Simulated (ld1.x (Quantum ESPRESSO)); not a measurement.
# Building the TM potential for potassium (K) (LDA (PZ), scalar-relativistic).

- Element: potassium
- Generator: ld1.x (Quantum ESPRESSO) 7.5
- Type: norm-conserving Troullier–Martins (Kleinman–Bylander form)
- Functional: LDA (PZ)
- Relativity: scalar-relativistic
- Frozen core: [Ne] 3s2
- Valence charge: 7
- Reference configuration: 3p6 4s1 4p0
- Partial waves: 3p (bound): rc 1.75 bohr; 3d channel at 0.1 Ry: rc 1.75 bohr; 4s (bound): rc 1.35 bohr
- Local potential: the s channel
- Core correction: Bessel-smoothed model core, default radius (core density twice the valence density)

Does this generation succeed?

No. ld1.x (Quantum ESPRESSO) 7.5 stopped with "run_pseudo: Errors in PS-KS equation": the pseudo-atom solver did not find the valence states with the expected number of nodes, which is the usual sign of a ghost state. The 4s radius of 1.35 bohr lies inside the outermost node of the all-electron wave at 1.59 bohr. Before that it printed "Warning: n=1, l=0 expected 0 nodes, found 1".

Cost: the calculation behind this lasted 0.82 s of wall time on one thread (processor not recorded).
